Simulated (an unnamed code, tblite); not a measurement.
Cost and result up the ladder for trans-PdMe2(CNMe)2 (C₆H₁₂N₂Pd) (21 atoms). The state is a singlet with charge 0. Geometry: PBE-D4/def2-SVP.

```xyz
21

Pd   -0.0133    0.0033    0.0099
C     0.3478   -1.7735    1.1580
H     1.1974   -2.3202    0.6953
H    -0.5340   -2.4448    1.1717
H     0.6159   -1.5334    2.2067
C    -1.3402   -0.9310   -1.0283
N    -2.1528   -1.5050   -1.6700
C    -3.1163   -2.1888   -2.4347
H    -2.8231   -3.2502   -2.5727
H    -3.2275   -1.7196   -3.4343
H    -4.1012   -2.1624   -1.9244
C    -0.3481    1.7740   -1.1554
H     0.3698    1.7729   -2.0037
H    -0.1828    2.6936   -0.5586
H    -1.3764    1.8097   -1.5676
C     1.3153    0.9381    1.0475
N     2.1339    1.5103    1.6831
C     3.1086    2.1903    2.4371
H     3.6178    2.9566    1.8166
H     3.8714    1.4811    2.8202
H     2.6379    2.6990    3.3036
```

The unnamed code on 4 threads of Intel Xeon 6975P-C on a shared host; xTB runs through tblite. Times are rough, summed over both states, and most runs start from the orbitals of an earlier one. PBE0-D4/def2-TZVP serves as the yardstick here, not as an exact answer. Differences are given only for rows in sets of like size (and for xTB, whose basis is part of the method), since another set adds its own error. The other state is a triplet at its own geometry.

In the def2 sets Pd takes a core potential, while STO-3G treats all electrons; there is no spin–orbit coupling. The xTB rows come from tblite. The name describes the singlet; other states may take another shape.

xTB has no spin-polarisation term.

```json
{"level": "PBE-D4/def2-TZVP", "functions": "360", "triplet − singlet (eV)": "1.59", "difference from PBE0-D4/def2-TZVP (eV)": "-0.13"}
{"level": "HF/STO-3G", "functions": "79", "triplet − singlet (eV)": "0.47", "difference from PBE0-D4/def2-TZVP (eV)": "–"}
{"level": "GFN1-xTB", "functions": "65", "triplet − singlet (eV)": "1.92", "difference from PBE0-D4/def2-TZVP (eV)": "0.20"}
{"level": "GFN2-xTB", "functions": "53", "triplet − singlet (eV)": "1.88", "difference from PBE0-D4/def2-TZVP (eV)": "0.16"}
{"level": "r2SCAN-D4/def2-TZVP (with forces)", "functions": "360", "triplet − singlet (eV)": "1.56", "difference from PBE0-D4/def2-TZVP (eV)": "-0.16"}
{"level": "PBE0-D4/def2-TZVP", "functions": "360", "triplet − singlet (eV)": "1.72", "difference from PBE0-D4/def2-TZVP (eV)": "0.00"}
{"level": "LDA (SPW92)/def2-TZVP", "functions": "360", "triplet − singlet (eV)": "1.78", "difference from PBE0-D4/def2-TZVP (eV)": "0.06"}
{"level": "r2SCANh-D4/def2-TZVP", "functions": "360", "triplet − singlet (eV)": "1.60", "difference from PBE0-D4/def2-TZVP (eV)": "-0.12"}
```

(1) Estimate how long each takes.

Results:

(1) HF/STO-3G 1.6 s; LDA (SPW92)/def2-TZVP 4.7 s; PBE-D4/def2-TZVP 7.6 s; r2SCAN-D4/def2-TZVP (with forces) 16 s; PBE0-D4/def2-TZVP 20 s; r2SCANh-D4/def2-TZVP 25 s. On shared hardware such times vary by a factor of up to 3.
